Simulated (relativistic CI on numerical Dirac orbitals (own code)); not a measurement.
Level scheme of Lr⁹⁸⁺

These numbers are calculated, not measured: Dirac-Coulomb-Breit CI, orbitals from a KLI potential per configuration, model QED, unscaled Slater integrals (own radial code, finite nucleus).

CI space (outside the closed core 1s2): 2s²2p, 2s2p², 2p³, 2s²3s, 2s²3p, 2s²3d, 2p²3s, 2p²3p, 2p²3d, 2s2p3s, 2s2p3p, 2s2p3d, 2s²4s, 2s²4p, 2s²4d, 2s²4f. Levels of other configurations are missing.

| No. | Configuration | Term | J | E (10³ cm⁻¹) | % | Next component (%) | Landé g | jj configuration (%) |
| --- | --- | --- | --- | --- | --- | --- | --- | --- |
| 41 | 2s2p3d | ²P° | 3/2 | 222372 | 35 | 29 ²D° | 1.162 | 2s 2p1/2 3d5/2 (89) |
| 42 | 2p²3d | ²D | 3/2 | 222387 | 43 | 31 ⁴F | 0.767 | 2p1/2^2 3d3/2 (99) |
| 43 | 2p²3d | ²D | 5/2 | 226349 | 37 | 17 ⁴D | 1.170 | 2p1/2^2 3d5/2 (99) |
| 44 | 2s2p3s | ⁴P° | 5/2 | 257597 | 100 |  | 1.524 | 2s 2p3/2 3s (100) |
| 45 | 2s2p3s | ²P° | 3/2 | 257998 | 73 | 26 ⁴P° | 1.348 | 2s 2p3/2 3s (100) |
| 46 | 2s2p3s | ²P° | 1/2 | 258900 | 89 | 11 ⁴P° | 0.810 | 2s 2p3/2 3s (100) |
| 47 | 2s2p3p | ²D | 5/2 | 258925 | 44 | 38 ⁴D | 1.258 | 2s 2p3/2 3p1/2 (100) |
| 48 | 2s2p3p | ⁴P | 3/2 | 258964 | 45 | 27 ⁴S | 1.577 | 2s 2p3/2 3p1/2 (100) |
| 49 | 2s2p3s | ²P° | 3/2 | 259044 | 83 | 17 ⁴P° | 1.343 | 2s 2p3/2 3s (100) |
| 50 | 2s2p3p | ²P | 1/2 | 260105 | 45 | 29 ²S | 1.255 | 2s 2p3/2 3p1/2 (98) |
| 51 | 2s2p3p | ²D | 3/2 | 260120 | 60 | 19 ²P | 0.938 | 2s 2p3/2 3p1/2 (99) |
| 52 | 2p²3s | ⁴P | 3/2 | 261669 | 88 | 9 ²P | 1.616 | 2p1/2 2p3/2 3s (100) |
| 53 | 2p²3s | ²D | 5/2 | 261778 | 66 | 34 ⁴P | 1.259 | 2p1/2 2p3/2 3s (100) |
| 54 | 2p²3s | ²P | 1/2 | 261811 | 66 | 33 ⁴P | 1.262 | 2p1/2 2p3/2 3s (99) |
| 55 | 2p²3s | ²D | 3/2 | 261897 | 64 | 35 ²P | 0.902 | 2p1/2 2p3/2 3s (99) |
| 56 | 2p²3p | ⁴P° | 1/2 | 262488 | 50 | 28 ⁴D° | 1.705 | 2p1/2 2p3/2 3p1/2 (100) |
| 57 | 2p²3p | ⁴D° | 3/2 | 262519 | 53 | 24 ²D° | 1.082 | 2p1/2 2p3/2 3p1/2 (100) |
| 58 | 2p²3p | ²F° | 5/2 | 262579 | 51 | 30 ²D° | 0.993 | 2p1/2 2p3/2 3p1/2 (100) |
| 59 | 2s²4s | ²S | 1/2 | 262773 | 100 |  | 1.974 | 4s (100) |
| 60 | 2s²4p | ²P° | 1/2 | 263254 | 100 |  | 0.640 | 4p1/2 (100) |
| 61 | 2p²3p | ²P° | 3/2 | 263423 | 43 | 24 ²D° | 1.259 | 2p1/2 2p3/2 3p1/2 (99) |
| 62 | 2s²4p | ²P° | 3/2 | 270388 | 100 |  | 1.316 | 4p3/2 (100) |
| 63 | 2s²4d | ²D | 3/2 | 270632 | 100 |  | 0.781 | 4d3/2 (100) |
| 64 | 2s²4d | ²D | 5/2 | 272295 | 100 |  | 1.183 | 4d5/2 (100) |
| 65 | 2s²4f | ²F° | 5/2 | 272402 | 100 |  | 0.840 | 4f5/2 (100) |
| 66 | 2s²4f | ²F° | 7/2 | 273173 | 100 |  | 1.126 | 4f7/2 (100) |
| 67 | 2s2p3p | ⁴D | 7/2 | 275972 | 100 |  | 1.367 | 2s 2p3/2 3p3/2 (100) |
| 68 | 2s2p3p | ²P | 3/2 | 276130 | 55 | 32 ⁴S | 1.435 | 2s 2p3/2 3p3/2 (100) |
| 69 | 2s2p3p | ⁴P | 5/2 | 276370 | 53 | 42 ²D | 1.357 | 2s 2p3/2 3p3/2 (100) |
| 70 | 2s2p3p | ²S | 1/2 | 276447 | 47 | 42 ²P | 1.283 | 2s 2p3/2 3p3/2 (100) |
| 71 | 2s2p3d | ⁴D° | 5/2 | 276803 | 43 | 23 ²D° | 1.179 | 2s 2p3/2 3d3/2 (100) |
| 72 | 2s2p3d | ²F° | 7/2 | 276882 | 49 | 42 ⁴F° | 1.146 | 2s 2p3/2 3d3/2 (100) |
| 73 | 2s2p3d | ⁴D° | 3/2 | 276895 | 43 | 39 ⁴P° | 1.270 | 2s 2p3/2 3d3/2 (100) |
| 74 | 2s2p3d | ⁴P° | 1/2 | 277000 | 81 | 17 ⁴D° | 2.040 | 2s 2p3/2 3d3/2 (100) |
| 75 | 2s2p3p | ²D | 5/2 | 277273 | 70 | 17 ⁴D | 1.234 | 2s 2p3/2 3p3/2 (100) |
| 76 | 2s2p3p | ²P | 3/2 | 277526 | 56 | 29 ²D | 1.205 | 2s 2p3/2 3p3/2 (100) |
| 77 | 2s2p3p | ²S | 1/2 | 277591 | 58 | 24 ²P | 1.692 | 2s 2p3/2 3p3/2 (100) |
| 78 | 2s2p3d | ²D° | 3/2 | 278017 | 61 | 14 ²P° | 0.873 | 2s 2p3/2 3d3/2 (99) |
| 79 | 2s2p3d | ²F° | 5/2 | 278057 | 67 | 16 ⁴F° | 0.900 | 2s 2p3/2 3d3/2 (100) |
| 80 | 2s2p3d | ²P° | 1/2 | 278189 | 72 | 23 ⁴D° | 0.593 | 2s 2p3/2 3d3/2 (100) |
| 81 | 2p²3p | ⁴D° | 5/2 | 279880 | 51 | 36 ⁴P° | 1.382 | 2p1/2 2p3/2 3p3/2 (100) |
| 82 | 2p²3p | ²P° | 1/2 | 279918 | 37 | 29 ⁴P° | 1.530 | 2p1/2 2p3/2 3p3/2 (99) |
| 83 | 2p²3p | ²D° | 3/2 | 279944 | 51 | 31 ²P° | 1.053 | 2p1/2 2p3/2 3p3/2 (98) |
| 84 | 2p²3p | ²F° | 7/2 | 279952 | 65 | 33 ⁴D° | 1.177 | 2p1/2 2p3/2 3p3/2 (99) |
| 85 | 2p²3p | ⁴S° | 3/2 | 280312 | 35 | 28 ²D° | 1.409 | 2p1/2 2p3/2 3p3/2 (99) |

Energies count from the lowest computed level; ° marks odd parity. Filled j subshells are mostly left out of the jj labels.

The mean weight of the leading LS term, summed over parents, in these 45 levels is 65 %, and that of the leading jj configuration (from the same eigenvectors) 99 %, so jj coupling describes them better and the LS labels are nominal.

At this charge energies of transitions that change n are usually good to better than 1 %, and those within a shell (Δn = 0) to a few per cent.

LS names give the leading component of a level, which can be under half, so a name can repeat, a term be missing and a line seem to break the LS rules.

The run behind this took 0.44 s of wall time on one thread (processor not recorded).
